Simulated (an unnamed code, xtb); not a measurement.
## Two isomers of C3H6NaO

Structure a: `C[C](C)[O][Na]`, a doublet. Structure b: `CC[CH][O][Na]`, a doublet. Both are isolated molecules in the gas phase, relaxed with r2SCAN-D4/def2-SVP; the shapes shown needn't be the lowest conformers.

a (Å):

```xyz
11

C    -0.8688   -0.4293    0.7369
C    -0.8260    0.9851    0.2373
C     0.3648    1.8380    0.5633
Na   -2.2305    1.5259   -2.6881
O    -1.6722    1.3820   -0.5925
H    -1.9076   -0.7842    0.7962
H    -0.3471   -1.0804    0.0030
H    -0.3679   -0.5613    1.7069
H     0.8103    1.6042    1.5411
H     0.0989    2.9036    0.5138
H     1.1465    1.6647   -0.2071
```

b (Å):

```tsv
atom	x (Å)	y (Å)	z (Å)
C	-0.9766	2.0858	1.0842
C	0.3279	1.5102	0.5492
C	0.9477	0.4747	1.4371
Na	3.3393	-1.3391	0.0390
O	2.0554	-0.0500	1.1900
H	-1.4101	2.8182	0.3874
H	-0.8211	2.5933	2.0499
H	-1.7256	1.2930	1.2434
H	1.0724	2.3069	0.3600
H	0.1714	1.0369	-0.4470
H	0.3400	0.1104	2.2993
```

Q: Which of the two would you expect CCSD(T)/def2-SVP + ΔMP2/def2-TZVPP electronic energies to favour?

A: Structure a; the calculation gives E(b) − E(a) = +8.5 kcal/mol.

The same difference at several levels:

```
                             level            geometry  E(b) − E(a) (kcal/mol)  departure from the last row (kcal/mol)  job, with rough time for the two
                r2SCAN-D4/def2-SVP  r2SCAN-D4/def2-SVP                      +7.7                                    −0.8             optimisation, 6.7 min
                       HF/def2-SVP  r2SCAN-D4/def2-SVP                      +8.8                                    +0.3           part of the CCSD(T) run
                      MP2/def2-SVP  r2SCAN-D4/def2-SVP                      +8.2                                    −0.3           part of the CCSD(T) run
                  CCSD(T)/def2-SVP  r2SCAN-D4/def2-SVP                      +8.0                                    −0.5                      single point
CCSD(T)/def2-SVP + ΔMP2/def2-TZVPP  r2SCAN-D4/def2-SVP                      +8.5                                                     single point, 2.9 min
```

As drawn, both hold the same kinds of bond in the same numbers. Structure a has 2 methyl groups, b 1.

The levels shown agree on the order. The largest departure from CCSD(T)/def2-SVP + ΔMP2/def2-TZVPP is that of r2SCAN-D4/def2-SVP, 0.8 kcal/mol. Levels run at GFN2-xTB geometries aren't shown. The last row adds to CCSD(T) the change of the MP2 difference between the two basis sets, here +0.5 kcal/mol.

With harmonic frequencies from r2SCAN-D4/def2-SVP (ideal gas, rigid rotor, one conformer each, 298.15 K, 1 atm): on the last row, ΔE + ΔZPE = +8.9 kcal/mol. A mode under 50 cm⁻¹ makes harmonic enthalpies and free energies unreliable, so none is given.

Open shells are spin-unrestricted. The correlated steps freeze 5 core orbitals; the last core shell of Na is correlated, in a basis made for valence electrons. Run with the unnamed code; the last row on 2 threads of Arm Neoverse V1 on a shared host.

Cost: 14 timed runs behind this (inputs of 11 atoms), on 2 threads of Arm Neoverse V1. The machines were shared, so the times are rough. The unnamed code was a development build.
